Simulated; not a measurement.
Values are calculated unless marked as measured or tabulated.
Polarisability of the protactinium ion Pa4+, [Rn] 5f1, at imaginary frequency. Code: a radial shooting solver on a logarithmic mesh with Libxc functionals. Model: scalar-relativistic Kohn-Sham, LDA (Slater exchange, Perdew-Wang correlation), spin-unpolarised, spherical densities, finite nucleus; Fermi nuclear charge, rms radius 5.6995 fm. Response by self-consistent Sternheimer equations with the Hartree and adiabatic LDA kernel, the relativistic mass of each level held fixed and spin-orbit coupling left out.

w (hartree),alpha1(iw) (bohr^3)
0.00266,7.962
0.0143,7.958
0.0360,7.938
0.0697,7.876
0.118,7.740
0.186,7.505
0.280,7.154
0.413,6.643
0.605,5.878
0.892,4.785
1.35,3.444
2.12,2.131
3.59,1.104
6.94,0.4318
17.5,0.1017

Static values: alpha1 = 7.962 bohr^3 (1.180 angstrom^3; uncoupled 14.31). C6 = 55.00, triple-dipole C9 = 300.6 atomic units. One-pole (London) frequency 4 C6 / (3 alpha1^2) = 1.157 hartree, against 1.406 for minus the highest occupied eigenvalue.

The run behind this took 1.1 s of wall time on one thread (processor not recorded).
